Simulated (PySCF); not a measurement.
PySCF was given this input:
```python
from pyscf import gto, scf, dft

mol = gto.M(
    atom='''
B     1.273294    0.222891    0.815644
H     1.853108   -0.718091    1.212891
H     1.958738    0.845404    0.038841
H     1.217682    1.243844    1.457145
C    -0.025460   -1.086729   -0.870676
N    -0.140781   -0.157949    0.274805
C    -0.999203    0.988036   -0.080921
H    -1.012485   -1.406646   -1.204334
H     0.475390   -0.589709   -1.699311
H     0.550942   -1.965844   -0.591519
H    -0.619075   -0.673301    1.019560
H    -1.974575    0.646642   -0.426646
H    -0.534863    1.564735   -0.878750
H    -1.147885    1.636318    0.779849
''',
    basis='def2-svp',
    charge=1,
    spin=1,
    verbose=4,
)

mf = dft.UKS(mol)
mf.xc = 'b3lyp5'
mf = mf.density_fit(auxbasis='def2-universal-jkfit')
mf.kernel()
```

Question: Predict the Mulliken (on the basis functions themselves) charges in atom order from DF-B3LYP5/def2-SVP in PySCF.

Answer: B1 -0.13, H2 0.08, H3 0.20, H4 0.15, C5 0.07, N6 -0.16, C7 0.07, H8 0.09, H9 0.08, H10 0.10, H11 0.21, H12 0.08, H13 0.08, H14 0.08

Question: What nuclear repulsion energy does DF-B3LYP5/def2-SVP give?

Answer: 136.8329 Eh

Question: What HOMO energy does DF-B3LYP5/def2-SVP give?

Answer: -14.87 eV

Question: What is the computed <S^2> (DF-B3LYP5/def2-SVP)?

Answer: 0.754

These values belong to the state on which the SCF converged, which isn't shown to be the lowest.
